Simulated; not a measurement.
Excited configurations of Pa3+: one electron is placed in a higher orbital outside [Rn] 5f1. The ground configuration is [Rn] 5f2. All-electron calculation, scalar-relativistic Kohn-Sham, BLYP, spin-polarised, spherical densities, point nucleus; open shells are filled with parallel spins first (spin-orbit coupling, left out, can overturn this in heavy ions). Program: a radial shooting solver on a logarithmic mesh with Libxc functionals. Excitation = E - E(ground); binding = E(ion) - E, where the ion is the core of charge +4; n* = 4/sqrt(2 binding) in atomic units, and the quantum defect is n - n*.

6d: excitation (eV) 3.331; binding (eV) 27.873; n* 2.795; quantum defect 3.205; eigenvalue (eV) -23.595; <r> (bohr) 2.526
6f: excitation (eV) 17.716; binding (eV) 13.487; n* 4.018; quantum defect 1.982; eigenvalue (eV) -11.346; <r> (bohr) 4.629
7s: excitation (eV) 4.318; binding (eV) 26.885; n* 2.846; quantum defect 4.154; eigenvalue (eV) -23.648; <r> (bohr) 3.232
7p: excitation (eV) 10.429; binding (eV) 20.774; n* 3.237; quantum defect 3.763; eigenvalue (eV) -18.209; <r> (bohr) 3.904
7d: excitation (eV) 16.896; binding (eV) 14.307; n* 3.901; quantum defect 3.099; eigenvalue (eV) -12.594; <r> (bohr) 5.230
7f: excitation (eV) 22.231; binding (eV) 8.972; n* 4.926; quantum defect 2.074; eigenvalue (eV) -7.786; <r> (bohr) 7.903

The Delta-SCF ionisation energy is 31.203 eV (NIST Atomic Spectra Database: 30.9 eV, semi-empirical). Self-interaction in the functional shifts the binding energies and quantum defects, so they are the method's values and not measured ones. Open shells are spherical and high-spin; term and fine-structure splittings are not resolved. Spin-orbit splitting is averaged out at the scalar-relativistic level.

Timing: 8 timed runs behind this took 0.37 to 0.48 s of wall time each (median 0.39 s), on one thread (processor not recorded).
